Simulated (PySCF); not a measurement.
A species of formula C8H15P has this rotational fingerprint, computed with PBE0/pcSseg-1 in PySCF (dipole) on a GFN2-xTB geometry, gas phase:

* Rotational constants: A = 1556, B = 805.1, C = 622.1 MHz
* Dipole components: |μa| = 0.63 D, |μb| = 0.80 D, |μc| = 1.26 D
* Inertial defect: -140.12 u·Å²
* κ: -0.61

Question: Which structure is it? (One computed conformer of each.)
A. `[CH3:1][C:2]1=[CH:3][CH2:4][CH2:5][P:6]1[CH:7]([CH3:8])[CH3:9]` with C5–P6–C7–C8 -154°, C2–C3–C4–C5 -15°, C3–C4–C5–P6 21°, C4–C5–P6–C7 81°, C1–C2–P6–C5 -165°
B. `[CH3:1][C:2]#[C:3][P:4]([CH3:5])[CH2:6][CH:7]([CH3:8])[CH3:9]` with C3–P4–C6–C7 78°, P4–C6–C7–C8 -170°
C. `[CH:1]#[C:2][P:3]([CH2:4][CH3:5])[C:6]([CH3:7])([CH3:8])[CH3:9]` with C2–P3–C4–C5 76°
D. `C=CP(C=C)(C)(C=C)C`
E. `[CH2:1]1[CH2:2][CH2:3][P:4]([CH:5]2[CH2:6][CH2:7]2)[CH2:8][CH2:9]1` with C3–P4–C5–C6 98°, C9–C1–C2–C3 62°, C1–C2–C3–P4 -66°, C2–C3–P4–C5 160°, P4–C5–C6–C7 108°

Answer: B. It is CC#CP(C)CC(C)C, an asymmetric top, point group C1. The candidates at the same level (rigid rotor, commonest isotopes):

```csv
SMILES,A (MHz),B (MHz),C (MHz),μa (D),μb (D),μc (D),Δ (u·Å²),point group,rotor
CC1=CCCP1C(C)C,1806,1224,900.2,0.37,0.28,1.31,-131.44,C1,asymmetric top
C1CCP(C2CC2)CC1,3116,853.1,731.7,0.25,0.00,1.21,-63.90,Cs,asymmetric top
C=CP(C)(C)(C=C)C=C,1418,1236,1190,0.05,0.17,0.10,-340.48,C1,asymmetric top
C#CP(CC)C(C)(C)C,1743,1116,853.8,0.37,0.34,1.25,-150.72,C1,asymmetric top
CC#CP(C)CC(C)C,1556,805.1,622.1,0.63,0.80,1.26,-140.12,C1,asymmetric top
```

`C1CCP(C2CC2)CC1` has A 100 % too high; `CC1=CCCP1C(C)C` has B 52 % too high; `C=CP(C)(C)(C=C)C=C` has C 91 % too high; `C#CP(CC)C(C)(C)C` has B 39 % too high. No structure here is proved a minimum.

Timing: 5 timed runs behind this (PBE0/pcSseg-1 NMR shielding; inputs of 24 atoms) took 53 s to 2.2 min of wall time each (median 60 s), on one thread of Arm Neoverse V1 (where recorded). Some hosts were shared with other jobs.
